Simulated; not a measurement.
Reactions of C6H10, SMILES `CC1CC=CC1`.

Isolated molecules relaxed with PBE0-D4/def2-TZVP; ΔE leaves out vibrations. CBS: MP2 limit from def2 TZ/QZ plus the TZ coupled-cluster correction, frozen cores. This one scheme is used for every species, atoms too. DFT in def2-TZVPP. No spin–orbit coupling; open shells (•) take unrestricted orbitals. Spin–orbit coupling would lower the free atoms: a little for C. One conformer a species, not always the lowest.

| reaction | PBE0-D4 (kJ/mol) | MP2/CBS(def2) (kJ/mol) | ωB97X-V (kJ/mol) | CCSD(T)/CBS(def2) (kJ/mol) |
| --- | --- | --- | --- | --- |
| `CC1CC=CC1` → `C1=CCCCC1` | -16 | -13 | -15 | -14 |
| `CC1CC=CC1` + H₂ → `C1=CCCC1` + CH₄ | -65 | -57 | -64 | -61 |
| `CC1CC=CC1` → `C1C[C@@H]2C[C@@H]2C1` | 12 | 16 | 12 | 27 |
| `CC1CC=CC1` + `N=C(N)S` → `CSC(=N)N` + `C1=CCCC1` | 8 | 10 | 10 | 11 |
| `CC1CC=CC1` → 6 C• + 10 H• | 6840 | 6850 | 6771 | 6757 |
| `CC1CC=CC1` → `C1=CCCC1` + `[CH2]` (triplet) | 437 | 456 | 451 | 442 |
| `CC1CC=CC1` + `OB(O)Cl` → `COB(O)Cl` + `C1=CCCC1` | 58 | 66 | 54 | 60 |

Largest T1 diagnostic: 0.014, for `N=C(N)S`.

Wall times of runs on species here: PBE0-D4/def2-TZVP vibrational analysis (9 runs), 0.15 s to 4 min each. They ran on 2 to 4 threads of various AMD EPYC, Arm Neoverse and Intel Xeon processors (where recorded), plus one NVIDIA H100 GPU for 3 of the runs. Some shared hosts and GPUs; development build.
